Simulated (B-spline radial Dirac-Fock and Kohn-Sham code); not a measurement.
# Magnetic form factor of the 3d shell of Pu⁷⁵⁺

System: Pu⁷⁵⁺, configuration 1s2 2s2 2p6 3s2 3p6 3d1.

Input of the calculation (task.json; shells as n, l, electrons):

```json
{"items": [{
  "Z": 94,
  "q": 75,
  "cfg": [[1, 0, 2], [2, 0, 2], [2, 1, 6], [3, 0, 2], [3, 1, 6], [3, 2, 1]],
  "A": 244,
  "rrms": 5.8948,
  "do": ["scatter"],
  "s": [0.0, 0.05, 0.1, 0.15, 0.2, 0.25, 0.3, 0.35, 0.4, 0.45, 0.5, 0.6, 0.7, 0.8, 0.9, 1.0, 1.1, 1.2, 1.4, 1.6, 1.8, 2.0, 2.5, 3.0, 3.5, 4.0, 5.0, 6.0],
  "pz": [0, 0.1, 0.14, 0.21, 0.29, 0.42, 0.61, 0.87, 1.2, 1.8, 2.6, 3.7, 5.3, 7.6, 11.0, 16.0, 22.0, 32.0, 46.0, 66.0, 94.0],
  "hv_scatter": [2000, 10000, 17479.3, 30000, 100000, 200000, 500000, 1000000]
}]}
```

Launch: `python xray_run.py task.json out`

These are calculated numbers from a radial atomic solver; the model is Dirac-Fock orbitals of the configuration average with a finite nucleus. ⟨j_K⟩ is the integral of the 3d radial density with the spherical Bessel function j_K(4πsr), s = sin θ/λ.

```tsv
s (Å⁻¹)	⟨j0⟩	⟨j2⟩	⟨j4⟩
0	1.0000	0.0000	0.0000
0.05	0.9997	0.0001	0.0000
0.1	0.9987	0.0005	0.0000
0.15	0.9971	0.0012	0.0000
0.2	0.9948	0.0021	0.0000
0.25	0.9919	0.0032	0.0000
0.3	0.9884	0.0046	0.0000
0.35	0.9842	0.0063	0.0000
0.4	0.9795	0.0082	0.0000
0.45	0.9741	0.0103	0.0000
0.5	0.9681	0.0127	0.0001
0.6	0.9544	0.0181	0.0001
0.7	0.9384	0.0243	0.0002
0.8	0.9203	0.0313	0.0004
0.9	0.9002	0.0390	0.0007
1	0.8783	0.0473	0.0010
1.1	0.8547	0.0562	0.0014
1.2	0.8295	0.0655	0.0019
1.4	0.7753	0.0851	0.0035
1.6	0.7170	0.1053	0.0056
```

Radial moments of the shell: ⟨r²⟩ = 0.01760, ⟨r⁴⟩ = 0.0005147, ⟨r⁶⟩ = 2.254e-05 in powers of bohr.
